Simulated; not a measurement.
Geometry optimisation, RKS BLYP/STO-3G.

input.yaml

```yaml
crystal:
  periodic: [false, false, false]
  atoms:
    - { symbol: C, position_ang: [0.6126, 0.1383, 1.8258] }
    - { symbol: C, position_ang: [0.706, 0.221, 0.3076] }
    - { symbol: C, position_ang: [0.5316, -1.1454, -0.459] }
    - { symbol: C, position_ang: [0.0061, -0.5349, -1.7448] }
    - { symbol: Si, position_ang: [-0.7976, 0.8208, -0.7002] }
    - { symbol: O, position_ang: [-2.2723, 0.5427, 0.0008] }
    - { symbol: H, position_ang: [1.4587, -0.3086, 2.2685] }
    - { symbol: H, position_ang: [-0.2895, -0.3496, 2.1268] }
    - { symbol: H, position_ang: [0.5138, 1.2111, 2.2748] }
    - { symbol: H, position_ang: [1.6109, 0.7763, 0.0286] }
    - { symbol: H, position_ang: [-0.0984, -1.8747, 0.0828] }
    - { symbol: H, position_ang: [1.5368, -1.6552, -0.5992] }
    - { symbol: H, position_ang: [0.6179, -0.1543, -2.4813] }
    - { symbol: H, position_ang: [-0.8082, -1.1852, -2.2323] }
    - { symbol: H, position_ang: [-0.6951, 2.1952, -1.197] }
    - { symbol: H, position_ang: [-2.6563, 1.2797, 0.5424] }
basis:
  gaussian: { orbitals: STO-3G }
hamiltonian:
  xc: blyp
relax:
  f_tol: 0.02
  max_steps: 40
```

Command:

```bash
$ dft run input.yaml --threads 1 --pin off --max-ram 2048MiB --backend cpu --events-out ev --progress --plain --runs-dir out
```

Q: Where does it end, and by what steps?

A: The run converged. Limits of this set-up: minimal basis. After 11 steps the energy has fallen by 1.239 eV; H12 moved furthest, 0.63 Å.

```
step  energy less start (eV)  largest force component (eV/Å)  accepted
   0                  0.0000                           7.202       yes
   1                 -1.0685                           1.203       yes
   2                 -1.1807                           0.809       yes
   3                 -1.2163                           0.207       yes
   4                 -1.2278                           0.121       yes
   5                 -1.2321                           0.062       yes
   6                 -1.2354                           0.118       yes
   7                 -1.2372                           0.086       yes
   8                 -1.2382                           0.074       yes
   9                 -1.2389                           0.050       yes
  10                 -1.2393                           0.022       yes
  11                 -1.2394                           0.015       yes
```

```xyz
16
Properties=species:S:1:pos:R:3
C 0.510 0.034 1.914
C 0.704 0.297 0.383
C 0.805 -1.022 -0.529
C -0.261 -0.665 -1.668
Si -0.767 0.892 -0.707
O -2.366 0.750 -0.057
H 1.373 -0.522 2.337
H -0.406 -0.564 2.105
H 0.417 0.989 2.472
H 1.608 0.929 0.241
H 0.494 -1.924 0.041
H 1.828 -1.204 -0.923
H 0.218 -0.479 -2.649
H -1.030 -1.450 -1.802
H -0.569 2.195 -1.361
H -2.581 1.721 0.247
```

Whether the end is a true minimum wasn't checked by a vibrational analysis.

The run took 50 s on 1 thread of Arm Neoverse V1 (shared host), peak memory 0.13 GiB.
